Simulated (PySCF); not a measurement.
Method: PySCF with B3LYP-D3(BJ)/def2-TZVP // PBE0-D3(BJ)/def2-TZVP. All species are isolated molecules in the gas phase. One relaxed conformer stands for a flexible species; it need not be the lowest. B3LYP has the VWN-RPA correlation part, as in Gaussian. Delta-SCF ions had no search for a lower state. Excitations are Tamm–Dancoff values on a coarser integration grid. The basis has no diffuse functions, so Rydberg states are missing or too high.

Reference species (SMILES): `O[SiH]([SiH3])[SiH3]` (H–O–Si–Si torsion 57°) (neutral, multiplicity 1).

- vertical ionisation energy (Delta-SCF): 9.43 eV
- T1 excitation (TDA): 4.88 eV
- HOMO: -7.43 eV

Changed species: `[SiH2]([SiH2]O)[SiH3]` (H–O–Si–Si torsion 178°, O–Si–Si–Si torsion 51°).

Problem. Predict the effect on the vertical ionisation energy (Delta-SCF), T1 excitation (TDA) and HOMO.

Solution. the vertical ionisation energy (Delta-SCF) increases by 0.22 eV, to 9.65 eV; the T1 excitation (TDA) rises by 0.50 eV, to 5.38 eV; the HOMO falls by 0.21 eV, to -7.64 eV.
